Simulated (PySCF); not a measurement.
## Simulated characterisation data

How the numbers were obtained: GFN2-xTB geometry, σ from GIAO-PBE0/pcSseg-1, in PySCF 2.14.0 with density-fitted response routines (one computed conformer, no solvent, relativity neglected, rapidly exchanging positions averaged).

References, each an isolated molecule treated in the same way: $^{1}$H (σ = 31.72 ppm), $^{13}$C (σ = 186.93 ppm) against TMS. Splittings of carbon signals by F and P are missing where no couplings were computed. Where no couplings were computed, multiplicities follow the n + 1 count of equivalent neighbours, and m marks all less simple cases (inequivalent or close neighbours, rings, F or P nearby). Shifts are as computed. Against solution values, carbons near 30 ppm lie about +3 ppm off and those near 130 ppm about +5 ppm. Of 1211 compounds with measured shifts, 218 miss one by over three times the rms of a fit or turn the order of signals round; such compounds aren't used in these exercises. OH and NH positions are gas-phase values without hydrogen bonding to other molecules.

**1.** `C[C@H](N[SiH3])/C(C#N)=C/F`, C5H9FN2Si. $^{1}$H NMR (600 MHz, computed): δ 7.15 (m, 1H), 4.65 (s, 3H), 3.47 (q, 1H), 1.46 (d, 3H), -0.34 (br s, 1H). $^{13}$C{$^{1}$H} NMR (computed): δ 170.7, 118.9, 109.8, 55.0, 28.6.

**2.** SMILES O(C)[Si](N)(OC)OCC#N, C4H10N2O3Si. $^{1}$H NMR (600 MHz, computed): δ 4.50 (s, 2H), 3.85 (s, 6H), 0.55 (br s, 2H). $^{13}$C{$^{1}$H} NMR (computed): δ 121.9 (C), 52.8 (CH3), 50.8 (CH2).

Of two timed runs behind this (PBE0/pcSseg-1 NMR shielding; inputs of 18 to 20 atoms), the shorter took 18 s of wall time and the longer 47 s, on one thread of AMD EPYC 9R45 (where recorded). Some hosts were shared with other jobs, which can slow a run.
